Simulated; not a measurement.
Born–Oppenheimer molecular dynamics of CH5AlCl2Si (10 atoms, charge 0, multiplicity 1). It starts from a relaxed structure.

Method: RKS B3LYP-D4/STO-3G.

```json
{"ensemble": "NVT, Langevin thermostat", "time step": "0.25 fs", "steps asked": "266", "set temperature": "400 K", "friction": "0.02 /fs", "temperature schedule": "66 steps to 400 K, then 200 steps to 1200 K", "seed": "606250"}
```

First frame:

```xyz
10
Properties=species:S:1:pos:R:3
C -0.763 0.218 1.387
Si 0.278 0.783 -0.076
Al 0.662 -0.934 -1.549
Cl -0.053 -2.865 -1.215
Cl 1.771 -0.727 -3.301
H -0.273 -0.590 1.944
H -0.939 1.046 2.086
H -1.743 -0.153 1.060
H -0.398 1.873 -0.745
H 1.541 1.298 0.412
```

Problem. How far do the bonds stretch over the last three quarters of this one trajectory? (Pairs bonded in most of those frames.)

Solution. 
```json
{"bond": "C1–Si2", "mean (Å)": "1.888", "spread (Å)": "0.029", "shortest": "1.82", "longest": "1.93"}
{"bond": "C1–H6", "mean (Å)": "1.101", "spread (Å)": "0.031", "shortest": "1.03", "longest": "1.18"}
{"bond": "C1–H7", "mean (Å)": "1.098", "spread (Å)": "0.023", "shortest": "1.06", "longest": "1.14"}
{"bond": "C1–H8", "mean (Å)": "1.102", "spread (Å)": "0.035", "shortest": "1.04", "longest": "1.18"}
{"bond": "Si2–Al3", "mean (Å)": "2.279", "spread (Å)": "0.032", "shortest": "2.20", "longest": "2.34"}
{"bond": "Si2–H9", "mean (Å)": "1.459", "spread (Å)": "0.043", "shortest": "1.38", "longest": "1.59"}
{"bond": "Si2–H10", "mean (Å)": "1.455", "spread (Å)": "0.037", "shortest": "1.38", "longest": "1.54"}
{"bond": "Al3–Cl4", "mean (Å)": "2.080", "spread (Å)": "0.030", "shortest": "2.03", "longest": "2.12"}
{"bond": "Al3–Cl5", "mean (Å)": "2.065", "spread (Å)": "0.012", "shortest": "2.04", "longest": "2.08"}
```

Mean temperature of the second half: 427 K. The schedule's set-point averaged 934 K over the second half and the system 427 K, so it lags behind the ramp. A run of 0.067 ps of so small a system gives no equilibrium averages. Limits of this set-up: minimal basis.

The run took 8 min on 1 thread of Arm Neoverse V1, on a shared host, peak memory 0.1 GiB.
